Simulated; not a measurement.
Compare A (`O[Si](F)([SiH3])Cl`) with its isomer B (`F[SiH2]O[SiH2]Cl`).

Calculated with an electronic-structure code (gas phase, PBE0-D4/def2-TZVP geometries, no zero-point term in ΔE). CBS: MP2 limit from def2 TZ/QZ plus the TZ coupled-cluster correction, frozen cores. Functionals use def2-TZVPP. B3LYP here is the variant with VWN-RPA as its local correlation; programs differ in this. One conformer a species, not always the lowest.

A:

Z-matrix (Å, degrees):
```
Si
F 1 1.594
Si 1 2.329 2 110.8
O 1 1.624 2 110.0 3 120.9
Cl 1 2.053 2 105.1 3 -120.6
H 3 1.485 1 108.6 2 -56.8
H 3 1.485 1 109.8 2 63.3
H 3 1.484 1 108.7 2 -176.3
H 4 0.960 1 119.7 2 70.6
```

B:

Z-matrix (Å, degrees):
```
Si
O 1 1.624
F 1 1.593 2 109.1
H 1 1.475 2 108.0 3 -117.1
H 1 1.477 2 110.4 3 118.1
Si 2 1.626 1 148.3 3 -64.1
Cl 6 2.050 2 109.9 1 -29.0
H 6 1.477 2 110.0 1 89.5
H 6 1.476 2 108.5 1 -147.0
```

Which isomer does CCSD(T)/CBS put lower? Give the gap. (Estimate.)

The calculation gave: B, by 108.4 kJ/mol.

Give E(B) − E(A) in kJ/mol with PBE0-D4, HF/def2-TZVPP, B3LYP, MP2/def2-TZVPP, BLYP-D4, PBE-D4, ωB97M-V. (Estimate.)

The calculation gave: PBE0-D4 -87.1, HF/def2-TZVPP -137.1, B3LYP -106.4, MP2/def2-TZVPP -116.3, BLYP-D4 -96.5, PBE-D4 -76.4, ωB97M-V -106.6. None reverses the order clearly.

Does the order hold for the free energy at 298.15 K (harmonic terms from PBE0-D4)? (Best estimate.)

Computed: Yes: G(B) − G(A) = -111.1 kJ/mol, for one conformer each. Modes under 60 cm⁻¹, often nearly free rotors, make the harmonic entropy too high.

Largest T1 diagnostic: 0.012.

Leaving LDA and LC-ωPBE aside and taking each functional with its dispersion term where it has one, the values, not all of them listed here, spread over 40.9 kJ/mol, from BHLYP-D4 to revPBE-D4. In def2-TZVPP, CCSD(T) changes the Hartree–Fock value by +28.8 kJ/mol (the triples alone add +4.4 kJ/mol) and MP2 by +20.8 kJ/mol.

Wall-clock times of runs on species here (9 atoms): BLYP-D4/def2-TZVPP single point (2 runs), 1.3 to 3.3 s each; PBE-D4/def2-TZVPP single point (2 runs), 1.6 to 3.9 s each; PBE0-D4/def2-TZVPP single point (2 runs), 2.1 to 5 s each; B97M-V/def2-TZVPP single point (2 runs), 4.3 to 12 s each; PBE0-D4/def2-TZVP relaxation (2 runs), 28 s to 2.4 min each; CCSD(T)/def2-TZVPP single point (2 runs), 65 s to 3.5 min each. They ran on 4 threads of Arm Neoverse N1 or Intel Xeon Platinum 8488C. The hosts were shared, and the program was a development build.
